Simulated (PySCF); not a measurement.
C₇H₁₂P₂.
Bonds: C1–C2 (triple), C2–P3, P3–C4, C4–C5, C5–C6, P3–P7, P7–C8, P7–C9, C4–C6. Hydrogens: H10 on C1; H11 on C4; H12, H13 on C5; H14, H15 on C6; H16, H17, H18 on C8; H19, H20, H21 on C9.

Probes without a nucleus sit at each ring's centroid and 1 Å off its mean plane on both sides; NICS is minus the shielding there, NICSzz its component along the normal. Level: GIAO PBE0/pcSseg-1 (PySCF, non-relativistic, gas phase) on the GFN2-xTB geometry, one conformer.

Ring bond lengths (Å), with Mayer bond orders in brackets: C4–C5 1.503 (0.94), C5–C6 1.493 (0.99), C6–C4 1.502 (0.94).

Q: What do the NICS probes read (ppm)?

A: 
```
    ring                                            type  NICS(0)  NICS(1), two faces  NICS(1)zz, two faces  rms pucker (Å)  centre to ring atoms, mean (Å)
C4–C5–C6  3-membered carbocycle; formal bonds all single    -43.8         -8.6 / -8.7         -23.9 / -21.6            0.00                            0.87
```

Q: What do they say, and how far can they be read as aromaticity?

A: 
- C4–C5–C6: mean NICS(1)zz -22.8 ppm, shielded. C4, C5, C6 have four or more neighbours; no verdict on aromaticity is drawn. NICS(0) lies 35 ppm below the mean NICS(1).

Q: At the second NICS(1) probe listed for ring C4–C5–C6, 1 Å off the ring, how large is the induced field along the normal in 7.05 T applied along it?

A: NICSzz × B0 = -21.6 ppm × 7.05 T = -152 μT, against the applied field.

Q: Give the inner angles of the rings and the Hirshfeld charges of the ring atoms.

A: 
- C4–C5–C6: C4 59.6° (-0.089 e), C5 60.2° (-0.090 e), C6 60.2° (-0.088 e); sum 180.0° against 180° for a flat convex ring.

Q: How shielded are the nuclei of the rings and their hydrogens (means over atoms taken as equivalent)?

A: 
```csv
atoms,environment,σ isotropic (ppm),"principal values of the symmetric part, first atom (ppm)"
C4,sp3 carbon bound to phosphorus,174.0,"141.9, 158.9, 221.2"
C5 (×2),three-membered-ring carbon,180.9,"149.6, 179.4, 211.8"
H11,methine hydrogen,30.45,"23.5, 29.0, 38.7"
H12 (×2),methylene hydrogen,31.32,"26.0, 29.1, 39.3"
H13 (×2),methylene hydrogen,30.92,"25.8, 25.9, 41.3"
```

Shape of the structure used: `[CH:1]#[C:2][P:3]([CH:4]1[CH2:5][CH2:6]1)[P:7]([CH3:8])[CH3:9]`: C2–P3–C4–C5 -162°, C2–P3–P7–C8 177°.

Run time: the PBE0/pcSseg-1 NMR shielding run behind this (21 atoms in its input) needed 2.8 min (wall time) on one thread (processor not recorded).
